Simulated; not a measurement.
A set of 12 reactions (isomerisation), with CCSD(T)/CBS values in kJ/mol:

```tsv
reaction	ΔE
`CS[SiH2]O[SiH3]` → `CO[SiH]([SiH3])S`	146.2
`BCSCF` → `BCC(F)S`	-22.4
`C[O][Al]([OH])[Cl]` → `O[CH2][Al]([OH])[Cl]`	148.4
`C=C=CS` → `C=CC=S`	-70.5
`O/C=C(/O)[CH2][AlH2]` → `C[CH]([AlH2])OC=O`	-49.0
`C=CC(=C)Cl` → `CC1(Cl)C=C1`	122.7
`C=CC1=CC1` → `C#CC1CC1`	-37.8
`C=C(S)C[SeH]` → `C/C(S)=C\[SeH]`	-1.4
`C=C(F)[NH][AlH2]` → `N/C=[CH]/[AlH][F]`	-179.8
`C=CN(C)C` → `C=C(C)CN`	-37.9
`B[Si](O)(F)[SiH3]` → `OB[SiH2][SiH2]F`	-50.6
`[SiH3][C](=S)[GeH3]` → `[SiH3][CH]1[S][GeH2]1`	-92.4
```

Program: an electronic-structure code. Geometries: PBE0-D4/def2-TZVP. ΔE: electronic, gas phase. CBS: MP2 limit from def2 TZ/QZ plus the TZ coupled-cluster correction, frozen cores. Double bonds are as drawn, so ΔE can hold a change between cis and trans. Functionals use def2-TZVPP. B3LYP here is the variant with VWN-RPA as its local correlation; programs differ in this. For Ge, Se outer-core shells are correlated without core-valence functions, which leaves a few kJ/mol of doubt a bond. Scalar relativity is left out up to krypton. Each species was taken in one conformer, which may not be the lowest. Close contacts that the SMILES don't draw, and that count in the energies: S···B 2.15 Å in `BCC(F)S`; O···Al 2.06 Å in `C[CH]([AlH2])OC=O`.

Problem. Give the mean, mean absolute and largest difference (level minus CCSD(T)/CBS, kJ/mol) for: PBE-D4, PBE0-D4, B3LYP-D4, ωB97X-V, ωB97M-V, B2PLYP, PBE, r2SCAN, HF/def2-TZVPP, MP2/def2-TZVPP, HF/def2-QZVPP, SCS-MP2/def2-QZVPP, HF/CBS(def2), MP2/CBS(def2). (An estimate is asked.)

Solution. The calculation gave: 
```tsv
level	mean	mean absolute	largest
PBE-D4	-2.0	12.8	-28.4
PBE0-D4	-1.9	10.6	-19.3
B3LYP-D4	4.0	7.6	13.9
ωB97X-V	-0.9	6.4	-17.0
ωB97M-V	0.3	4.5	11.1
B2PLYP	1.7	4.7	-12.2
PBE	-2.2	12.4	-29.8
r2SCAN	0.6	6.9	11.8
HF/def2-TZVPP	7.8	14.9	45.6
MP2/def2-TZVPP	-2.3	5.0	-10.7
HF/def2-QZVPP	8.1	15.3	46.9
SCS-MP2/def2-QZVPP	0.0	5.1	11.9
HF/CBS(def2)	8.1	15.3	47.1
MP2/CBS(def2)	-2.5	6.5	-14.0
```

The largest T1 diagnostic in the set is 0.016, for `C=CC=S` (customary mark 0.02).

CCSD(T)/CBS is a level of theory with its own doubt, and the functionals carry their triple-zeta basis error, so these figures describe this set and don't rank the functionals.

Wall times of runs on species here (8 to 14 atoms): PBE-D4/def2-TZVPP single point (24 runs), 1.4 to 14 s each; B3LYP-D4/def2-TZVPP single point (24 runs), 2.7 to 20 s each; B97M-V/def2-TZVPP single point (10 runs), 5.5 to 26 s each; wB97M-V/def2-TZVPP single point (24 runs), 6 to 39 s each; PBE0-D4/def2-TZVP relaxation (24 runs), 13 s to 4.1 min each; PBE0-D4/def2-TZVP vibrational analysis (10 runs), 81 s to 10 min each. They ran on 2 to 4 threads of various AMD EPYC, Arm Neoverse and Intel Xeon processors (where recorded). Some hosts were shared with other jobs. The program was a development build.
